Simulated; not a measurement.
Values are calculated unless marked as measured or tabulated.
All-electron atom: Os2+ in [Xe] 4f14 5d6. Level of theory: Dirac Kohn-Sham, PBE, spin-unpolarised, spherical densities, point nucleus; open shells fill j = l - 1/2 first (a radial shooting solver on a logarithmic mesh with Libxc functionals).

X-ray form factor f0, the Fourier transform of the density (f0(0) = 74):

sin(theta)/lambda (1/angstrom)  f0 (electrons)
0.05                                    73.233
0.1                                     71.102
0.15                                    68.015
0.2                                     64.433
0.25                                    60.720
0.3                                     57.102
0.4                                     50.539
0.5                                     44.976
0.6                                     40.263
0.8                                     32.637
1                                       26.753
1.25                                    21.459
1.5                                     18.046
2                                       14.239

Timing: the calculation behind this took 0.26 s on one thread (processor not recorded).
